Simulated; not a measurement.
Computed with an electronic-structure code on PBE0-D4/def2-TZVP structures; ΔE is electronic, products minus reactants. CBS: MP2 limit from def2 TZ/QZ plus the TZ coupled-cluster correction, frozen cores. This one scheme is used for every species. DFT in def2-TZVPP. B3LYP here is the variant with VWN-RPA as its local correlation; programs differ in this. Elements past krypton have def2 core potentials. For Sn outer-core shells are correlated without core-valence functions, which leaves a few kJ/mol of doubt a bond. Each species was taken in one conformer, which may not be the lowest.

Consider the ligand exchange at a B–C bond: `B[C](=C)[SnH3]` + `O[Si](O)(O)O` → `BO[Si](O)(O)O` + `C=[CH][SnH3]`.

```tsv
level	ΔE (eV)
B3LYP-D4	-1.11
HF/def2-QZVPP	-1.19
```

(1) What does CCSD(T)/CBS give? (An estimate is asked.)

Largest T1 diagnostic among the species: 0.013.

Answers

(1) The program gave: -1.07 eV. The listed levels differ from it by -0.04, -0.12 eV.

In def2-TZVPP, CCSD(T) changes the Hartree–Fock value by +0.10 eV (the triples alone add +0.02 eV) and MP2 changes it by +0.13 eV.

CCSD(T)/CBS has its own doubt, a few kJ/mol and more with outer-core shells, so smaller differences from it don't rank the levels.

Wall times of runs on species here (9 to 11 atoms): PBE0-D4/def2-TZVPP single point (4 runs), 1.6 to 5 s each; PBE0-D4/def2-TZVP vibrational analysis (3 runs), 69 s to 4.1 min each. They ran on 2 to 4 threads of Arm Neoverse V1 (where recorded). Some hosts were shared with other jobs. The program was a development build.
